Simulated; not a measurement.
input.yaml

```yaml
crystal:
  periodic: [false, false, false]
  atoms:
    - { symbol: Ge, position_ang: [-0.10555, -0.186704, -0.077622] }
    - { symbol: H, position_ang: [-0.168048, -0.12631, 1.466283] }
    - { symbol: Cl, position_ang: [1.901973, -0.348406, -0.837396] }
    - { symbol: F, position_ang: [-0.937087, 1.123145, -0.848681] }
    - { symbol: F, position_ang: [-0.950012, -1.608097, -0.626016] }
    - { symbol: O, position_ang: [1.210415, 1.984833, 1.450723] }
    - { symbol: H, position_ang: [2.092181, 1.710215, 1.129751] }
    - { symbol: H, position_ang: [0.964329, 1.240125, 2.055358] }
basis:
  gaussian: { orbitals: def2-SVP }
hamiltonian:
  xc: pbe
  dispersion: d4
relax:
  f_tol: 0.03
  max_steps: 50
```

Run as:

```bash
$ dft run input.yaml --threads 2 --pin off --max-ram 3072MiB --backend cpu --events-out ev --progress --plain --runs-dir out
```

Hardware: 2 threads of Intel(R) Xeon(R) 6975P-C (Granite Rapids) (shared host).

Task: Roughly how long does this run take, and how much memory?

Result: 20 s, with a peak of 0.16 GiB, for 20 ionic steps.
